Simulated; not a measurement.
Species: Th I. Configuration: [Rn] 6d2 7s2.

All-electron calculation, scalar-relativistic Kohn-Sham, r2SCAN, spin-polarised, spherical densities, finite nucleus; open shells are filled with parallel spins first (spin-orbit coupling, left out, can overturn this in heavy ions); meta-GGA in the generalised Kohn-Sham scheme; Fermi nuclear charge, rms radius 5.7848 fm; hard spherical wall at 10 bohr. Program: a radial shooting solver on a logarithmic mesh with Libxc functionals.

Energy parts (Ry):
part                        energy
total                  -52873.2553
kinetic                 61567.1705
electron-nucleus      -133278.5473
Hartree                 19745.7274
exchange-correlation     -907.6060

Orbitals (lengths in bohr, moments of r in powers of bohr; r(max) is where P^2 peaks):
| orbital | occ. | eigenvalue (Ry) | r(max) | <r^4> | <1/r> |
|---|---|---|---|---|---|
| 1s up | 1 | -8087.530 | 0.008451 | 2.204e-07 | 117.9 |
| 1s down | 1 | -8087.531 | 0.008451 | 2.204e-07 | 117.9 |
| 2s up | 1 | -1502.380 | 0.04994 | 0.00003049 | 27.80 |
| 2s down | 1 | -1502.377 | 0.04994 | 0.00003049 | 27.80 |
| 2p up | 3 | -1257.845 | 0.04243 | 0.00002718 | 23.49 |
| 2p down | 3 | -1257.842 | 0.04243 | 0.00002718 | 23.49 |
| 3s up | 1 | -377.6071 | 0.1411 | 0.001075 | 10.28 |
| 3s down | 1 | -377.6066 | 0.1411 | 0.001075 | 10.28 |
| 3p up | 3 | -309.0669 | 0.1433 | 0.001264 | 9.053 |
| 3p down | 3 | -309.0662 | 0.1433 | 0.001264 | 9.053 |
| 3d up | 5 | -247.2681 | 0.1172 | 0.0009766 | 8.411 |
| 3d down | 5 | -247.2662 | 0.1172 | 0.0009766 | 8.411 |
| 4s up | 1 | -95.55961 | 0.3149 | 0.02202 | 4.468 |
| 4s down | 1 | -95.55774 | 0.3149 | 0.02202 | 4.468 |
| 4p up | 3 | -73.06308 | 0.3353 | 0.03026 | 3.958 |
| 4p down | 3 | -73.06165 | 0.3353 | 0.03026 | 3.957 |
| 4d up | 5 | -49.55748 | 0.3389 | 0.03857 | 3.571 |
| 4d down | 5 | -49.55551 | 0.3389 | 0.03857 | 3.571 |
| 4f up | 7 | -24.43401 | 0.2970 | 0.04698 | 3.219 |
| 4f down | 7 | -24.43159 | 0.2970 | 0.04697 | 3.219 |
| 5s up | 1 | -21.11752 | 0.6609 | 0.4187 | 1.985 |
| 5s down | 1 | -21.10893 | 0.6608 | 0.4191 | 1.985 |
| 5p up | 3 | -14.27321 | 0.7325 | 0.6853 | 1.721 |
| 5p down | 3 | -14.26549 | 0.7325 | 0.6866 | 1.721 |
| 5d up | 5 | -6.79665 | 0.8331 | 1.465 | 1.421 |
| 5d down | 5 | -6.79096 | 0.8333 | 1.464 | 1.420 |
| 6s up | 1 | -3.43990 | 1.420 | 10.42 | 0.8475 |
| 6s down | 1 | -3.42153 | 1.416 | 9.991 | 0.8549 |
| 6p up | 3 | -1.78219 | 1.686 | 24.63 | 0.6800 |
| 6p down | 3 | -1.72260 | 1.672 | 23.17 | 0.6925 |
| 6d up | 2 | -0.25343 | 2.426 | 206.2 | 0.4183 |
| 6d down | 0 | -0.15408 | 2.402 | 266.9 | 0.4055 |
| 7s up | 1 | -0.34994 | 3.497 | 434.0 | 0.3194 |
| 7s down | 1 | -0.28537 | 3.685 | 551.4 | 0.2947 |
| 7p up | 0 | -0.06439 | 4.645 | 1012 | 0.2448 |
| 7p down | 0 | -0.03822 | 4.801 | 1063 | 0.2350 |
| 7d up | 0 | 0.25503 | 6.584 | 2076 | 0.2180 |
| 7d down | 0 | 0.31722 | 6.448 | 1812 | 0.2468 |

The highest occupied level is 6d up at -3.448 eV. The density falls to 0.001 e/bohr^3 at r = 5.49 bohr.

The calculation behind this took 0.3 s on one thread (processor not recorded).
